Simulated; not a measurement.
Reactions of CH5InS2, SMILES `[CH3][In]([SH])[SH]`.

Program: an electronic-structure code. Geometries: PBE0-D4/def2-TZVP. ΔE: electronic, gas phase. CCSD(T)/CBS adds triple-zeta CCSD(T) − MP2 to the extrapolated MP2 energy (def2 sets, frozen cores). This one scheme is used for every species. Triplets are unrestricted, without spin–orbit coupling. def2 core potentials past Kr. For Br, In, Te outer-core shells are correlated without core-valence functions, which leaves a few kJ/mol of doubt a bond. Scalar relativity is left out up to krypton. One conformer a species, not always the lowest.

Problem. Order these by ΔE at CCSD(T)/CBS, lowest first. (An estimate is asked.)
A. `[CH3][In]([SH])[SH]` + HCl → `[SH][In]([SH])[Cl]` + CH₄
B. `[CH3][In]([SH])[SH]` + `CC[TeH]` → `CC[Te]C` + `[SH][InH][SH]`
C. `[CH3][In]([SH])[SH]` + HBr → `[CH3][In]([SH])[Br]` + H₂S
D. `[CH3][In]([SH])[SH]` + CH₃OH → `C[O][In]([SH])[SH]` + CH₄
E. `[CH3][In]([SH])[SH]` + `[SiH3]OBS` → `CSBO[SiH3]` + `[SH][InH][SH]`
F. `[CH3][In]([SH])[SH]` → `[CH2]` (triplet) + `[SH][InH][SH]`
G. `[CH3][In]([SH])[SH]` + CH₃OH → `C[O][In]([CH3])[SH]` + H₂S

Solution. A (-131.2 kJ/mol), C (-51.7 kJ/mol), D (-40.6 kJ/mol), B (+21.2 kJ/mol), E (+40.2 kJ/mol), G (+64.6 kJ/mol), F (+468.5 kJ/mol).

Largest T1 diagnostic: 0.015, for `C[O][In]([SH])[SH]`.

Wall times of runs on species here: PBE0-D4/def2-TZVP vibrational analysis (16 runs), 1.5 s to 5 min each. They ran on 2 to 4 threads of various AMD EPYC, Arm Neoverse and Intel Xeon processors (where recorded), plus one NVIDIA H100 GPU for one of the runs. Some shared hosts and GPUs; development build.
